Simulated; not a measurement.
Reaction (homolysis of the Si–Si bond): `C=C[Si@H](O)[Si@@H](O)Cl` → `O[SiH]Cl`• + `C=C[SiH]O`•

Computed with an electronic-structure code on PBE0-D4/def2-TZVP structures; ΔE is electronic, products minus reactants. CCSD(T)/CBS adds triple-zeta CCSD(T) − MP2 to the extrapolated MP2 energy (def2 sets, frozen cores). Functionals use def2-TZVPP. B3LYP here is the variant with VWN-RPA as its local correlation; programs differ in this. No spin–orbit coupling; open shells (•) take unrestricted orbitals. One conformer a species, not always the lowest.

`C=C[Si@H](O)[Si@@H](O)Cl`:

Z-matrix (Å, degrees):
```
Si
C 1 1.852
Si 1 2.349 2 111.3
O 1 1.654 2 106.9 3 120.2
H 1 1.493 2 110.9 3 -119.7
C 2 1.330 1 123.9 3 15.1
H 2 1.090 1 117.9 3 -166.2
O 3 1.645 1 105.0 2 168.5
Cl 3 2.073 1 110.2 2 -72.5
H 3 1.488 1 116.5 2 45.9
H 4 0.959 1 116.8 2 177.0
H 6 1.086 2 122.1 1 178.2
H 6 1.087 2 122.3 1 -1.2
H 8 0.959 3 118.4 1 -177.3
```

`O[SiH]Cl`•:

Cartesian coordinates in Å:
```
O 0.932 -0.334 -0.643
Si -0.467 -0.384 0.211
Cl -0.669 1.287 1.407
H 1.753 -0.207 -0.164
H -1.550 -0.361 -0.810
```

`C=C[SiH]O`•:

Z-matrix (Å, degrees):
```
C
C 1 1.336
H 1 1.086 2 122.2
H 1 1.086 2 121.8 3 178.9
Si 2 1.845 1 124.3 3 176.6
H 2 1.090 1 118.3 3 1.1
O 5 1.652 2 113.2 1 8.9
H 5 1.487 2 112.2 1 129.2
H 7 0.958 5 117.3 2 -65.1
```

| level | ΔE (kJ/mol) | difference from CCSD(T)/CBS |
| --- | --- | --- |
| PBE-D4 | 302.2 | -32.0 |
| PBE0-D4 | 312.3 | -21.9 |
| B3LYP-D4 | 308.1 | -26.1 |
| ωB97M-V | 331.9 | -2.3 |
| PBE | 289.1 | -45.1 |
| PBE0 | 300.3 | -33.9 |
| B3LYP | 287.5 | -46.7 |
| HF/def2-TZVPP | 234.6 | -99.6 |
| MP2/def2-TZVPP | 342.0 | 7.8 |
| SCS-MP2/def2-TZVPP | 345.2 | 11.0 |
| CCSD(T)/def2-TZVPP | 324.5 | -9.7 |
| HF/def2-QZVPP | 232.4 | -101.8 |
| SCS-MP2/def2-QZVPP | 351.2 | 17.0 |
| HF/CBS(def2) | 232.1 | -102.1 |
| MP2/CBS(def2) | 351.7 | 17.5 |
| CCSD/CBS(def2) | 328.3 | -5.9 |
| CCSD(T)/CBS | 334.2 | 0 |

Largest T1 diagnostic among the species: 0.027.

In def2-TZVPP, CCSD(T) changes the Hartree–Fock value by +89.9 kJ/mol (the triples alone add +5.8 kJ/mol) and MP2 changes it by +107.4 kJ/mol; breaking electron pairs costs correlation energy, which Hartree–Fock lacks. The D4 term adds +20.6 kJ/mol with B3LYP and +12.0 kJ/mol with PBE0; it sums over pairs of atoms, weighted by their polarisabilities, and B3LYP, whose exchange is more repulsive, gets the larger term.

CCSD(T)/CBS has its own doubt, a few kJ/mol and more with outer-core shells, so smaller differences from it don't rank the levels.

Wall-clock times of runs on species here (5 to 14 atoms): PBE-D4/def2-TZVPP single point (3 runs), 1.9 to 2.4 s each on 2 to 4 threads, plus one NVIDIA H100 GPU for one of the runs; B97M-V/def2-TZVPP single point (2 runs), 6.5 to 9.5 s each on 2 to 4 threads; wB97M-V/def2-TZVPP single point (3 runs), 3.6 to 9.5 s each on 2 to 4 threads, plus one NVIDIA H100 GPU for one of the runs; PBE0-D4/def2-TZVP vibrational analysis (2 runs), 42 to 74 s each on 2 to 4 threads. They ran on AMD EPYC 7R13 or Arm Neoverse V2 (where recorded). Some hosts and some GPUs were shared, so the times are rough. The program was a development build.
